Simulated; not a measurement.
Species: In. Configuration: [Kr] 4d10 5s1.75 5p1 6s0.25 (fractional occupations, a model configuration). All-electron calculation, Dirac Kohn-Sham, LDA (Slater exchange, Perdew-Wang correlation), spin-unpolarised, spherical densities, point nucleus; open shells fill j = l - 1/2 first. Program: a radial shooting solver on a logarithmic mesh with Libxc functionals.

X-ray form factor f0, the Fourier transform of the density (f0(0) = 49):

sin(theta)/lambda (1/angstrom),f0 (electrons)
0.05,47.848
0.1,45.486
0.15,42.610
0.2,39.627
0.25,36.735
0.3,34.015
0.4,29.240
0.5,25.454
0.6,22.588
0.8,18.736
1,16.025
1.25,13.078
1.5,10.513
2,7.123

The run behind this needed 0.16 s of wall time on one thread (processor not recorded).
